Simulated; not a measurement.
Bk, configuration [Rn] 5f9.5 7s1.5 (fractional occupations, a model configuration). Method: scalar-relativistic Kohn-Sham, LDA (Slater exchange, Perdew-Wang correlation), spin-unpolarised, spherical densities, point nucleus; computed with a radial shooting solver on a logarithmic mesh with Libxc functionals.

Normalised radial functions P(r) = r R(r), r in bohr:

r              5d
0.002216   0.0003
0.0026     0.0004
0.003051   0.0007
0.003581   0.0010
0.004202   0.0015
0.004931   0.0023
0.005833   0.0036
0.006845   0.0054
0.008033   0.0082
0.009427   0.0122
0.01106    0.0182
0.01298    0.0269
0.01536    0.0401
0.01802    0.0579
0.02115    0.0827
0.02482    0.1162
0.02912    0.1600
0.03445    0.2184
0.04043    0.2853
0.04744    0.3599
0.05568    0.4350
0.06534    0.4981
0.07667    0.5313
0.0907     0.5102
0.1064     0.4157
0.1249     0.2375
0.1466    -0.0158
0.172     -0.3076
0.2019    -0.5736
0.2388    -0.7367
0.2802    -0.7074
0.3288    -0.4669
0.3859    -0.0465
0.4528     0.4607
0.5357     0.9465
0.6286     1.2429
0.7377     1.3170
0.8657     1.1871
1.016      0.9294
1.192      0.6370
1.41       0.3714
1.655      0.1929
1.942      0.0864
2.279      0.0329
2.675      0.0104
3.139      0.0027
3.713      0.0005
4.357      0.0001
5.113      0.0000
6          0.0000
7.041      0.0000
8.263      0.0000
9.775      0.0000
11.47      0.0000
13.46      0.0000

5d: eigenvalue -118.94 eV, 2 radial nodes at r = 0.145, 0.392 bohr, <r> = 0.790 bohr, 90 % of the charge inside 1.15 bohr.

The calculation behind this took 0.31 s (wall time) on one thread (processor not recorded).
